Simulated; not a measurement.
Ds I, configuration [Rn] 5f14 6d9 7s1 (a chosen configuration; the ground configuration is not known). All-electron calculation, scalar-relativistic Kohn-Sham, Wu-Cohen GGA, spin-polarised, spherical densities, finite nucleus; open shells are filled with parallel spins first (spin-orbit coupling, left out, can overturn this in heavy ions); Fermi nuclear charge, rms radius 6.05 fm (estimated from 0.836 A^(1/3) + 0.57 fm). Program: a radial shooting solver on a logarithmic mesh with Libxc functionals.

Local quantities along the radius. ELF = 1/(1 + alpha^2) is the electron localisation function; alpha = (tau - tau_W)/tau_unif compares the Pauli kinetic energy density with that of the uniform gas (summed over spins). tau is taken from the large components.

```
   r/bohr * ELF (the largest magnitude, 1, reaches the edge; | marks zero)
 0.001004 |                                                      *
 0.001371 |                                                      *
 0.001873 |                                                      *
 0.002559 |                                                      *
 0.003496 |                                                      *
 0.004776 |                                                     *
 0.006524 |                                                 *
 0.008913 |                                    *
  0.01218 |                    *
  0.01664 |                    *
  0.02273 |                                  *
   0.0313 |                                        *
  0.04276 |                              *
  0.05841 |                  *
   0.0798 |                                *
    0.109 |                                   *
   0.1489 |                  *
   0.2035 |                                *
    0.278 |                                  *
   0.3798 |               *
   0.5188 |                                  *
   0.7088 |                             *
   0.9683 |                        *
    1.333 |                             *
    1.822 |                         *
    2.489 |                    *
      3.4 |           *
    4.645 |  *
    6.346 *
    8.669 *
```

On this mesh the ELF has minima near r = 0.014, 0.058, 0.15, 0.38, 0.97 bohr, which separate the shells, and maxima near 0.031 (0.75), 0.093 (0.69), 0.24 (0.70), 0.61 (0.63), 1.3 (0.54).

Run time: the run behind this took 0.36 s on one thread of Arm Neoverse V2. The host was shared with other jobs, which can slow a run.
